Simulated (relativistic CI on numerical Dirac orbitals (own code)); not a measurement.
## The 21-electron sequence from Tl60+ to Fm79+

Calculated at this level of theory: Dirac-Coulomb-Breit CI, orbitals from a KLI potential per configuration, model QED (radiative potential, 1s self-energy scaled to tabulated hydrogen-like ionisation energies), unscaled Slater integrals (own radial code, finite nucleus).

CI space (outside the closed core [Ne]): 3s2 3p6 3d3, 3s2 3p6 3d 4s2, 3s2 3p6 3d2 4s, 3s2 3p5 3d4, 3s 3p6 3d4, 3p6 3d5, 3s2 3p6 3d2 4p. Levels of other configurations are missing.

Energies above each ion's lowest level, in eV. Levels are followed by their leading LS label, which can pass from one level to another where the coupling changes.

```tsv
Ion	3s2 3p6 3d3 4F_5/2	3s2 3p6 3d3 4P_3/2	3s2 3p6 3d3 2H_9/2	3s2 3p6 3d3 2G_7/2	3s2 3p6 3d3 4P_1/2
Tl60+	103.27	110.42	114.05	114.85	116.75
Pb61+	109.84	117.07	120.7	121.59	123.5
Bi62+	116.71	124.03	127.65	128.63	130.55
At64+	131.39	138.87	142.48	143.63	145.6
Rn65+	139.22	146.79	150.38	151.62	153.61
Fr66+	147.38	155.05	158.62	159.95	161.96
Ra67+	155.9	163.65	167.2	168.62	170.66
Ac68+	164.78	172.62	176.14	177.64	179.72
Th69+	174.02	181.96	185.44	187.03	189.15
Pa70+	183.65	191.68	195.12	196.8	198.96
Cm75+	237.85	246.37	249.55	251.68	254.09
Bk76+	249.98	258.6	261.72	263.94	266.41
Cf77+	262.57	271.29	274.35	276.65	279.19
Es78+	275.63	284.46	287.44	289.83	292.44
Fm79+	289.17	298.11	301.01	303.49	306.17
```

The lowest level keeps the configuration 3s2 3p6 3d3 and J = 3/2 throughout.

Between Z = 97 and 100 the energy of 3s2 3p6 3d3 4F_5/2 follows a local power law Z^4.8. For orientation: electrostatic splittings inside a shell grow about linearly with the screened charge, excitations that change n as its square, and fine structure as its fourth power; written in Z itself the exponents are larger, since the screened charge grows faster in proportion.

Cost: 15 timed runs behind this took 0.37 to 0.41 s of wall time each (median 0.38 s), on one thread (processor not recorded).
